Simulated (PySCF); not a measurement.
## From orbital energies to excitation energies

Compound: C4H10OSi.
InChI=1S/C4H10OSi/c1-6-5-4-2-3-4/h4H,2-3,6H2,1H3

Theory: TDDFT B3LYP/def2-SVPD, vertical, gas phase, core orbitals frozen in the response (PySCF). Geometry: PBE0-D3(BJ)/def2-SVP, one conformer, isolated molecule. Torsions of this conformer, `[CH3:1][SiH2:2][O:3][CH:4]1[CH2:5][CH2:6]1`: C1–Si2–O3–C4 -178°, Si2–O3–C4–C5 -148°.

Orbital energies (eV): HOMO-3 -8.86, HOMO-2 -8.71, HOMO-1 -7.74, HOMO -7.29, LUMO 0.42, LUMO+1 0.54, LUMO+2 0.98.

Question: Among the lowest singlets, which states do these configurations lead, and at what energies: HOMO-1→LUMO+1, HOMO→LUMO+2, HOMO-1→LUMO, HOMO→LUMO, HOMO→LUMO+1?

Answer: 

```tsv
state	leading configuration	weight	Δε (eV)	E (eV)	E − Δε (eV)	f	other configurations
S1	HOMO→LUMO+1	0.95	7.82	6.82	-1.01	0.0026	–
S2	HOMO→LUMO	0.93	7.71	6.93	-0.77	0.0041	–
S3	HOMO-1→LUMO+1	0.77	8.28	7.28	-1.00	0.010	H→L+2 (9%)
S4	HOMO→LUMO+2	0.78	8.27	7.39	-0.88	0.031	H-1→L+1 (11%)
S5	HOMO-1→LUMO	0.86	8.16	7.42	-0.74	0.0061	–
```

E − Δε runs from -1.01 to -0.74 eV.  Δε is the difference of the two orbital energies.

H and L stand for HOMO and LUMO. The other states: S6 7.49 eV, f 0.0053, H→L+3 (62%), H→L+4 (25%).

Summed over the main configurations (up to three a state, each over 8%) of all 6 singlets, the electron leaves HOMO with weight 3.62 and HOMO-1 with weight 1.75.

Timing: the TDDFT B3LYP/def2-SVPD run behind this (16 atoms in its input) took 71 s of wall time on one thread (processor not recorded).
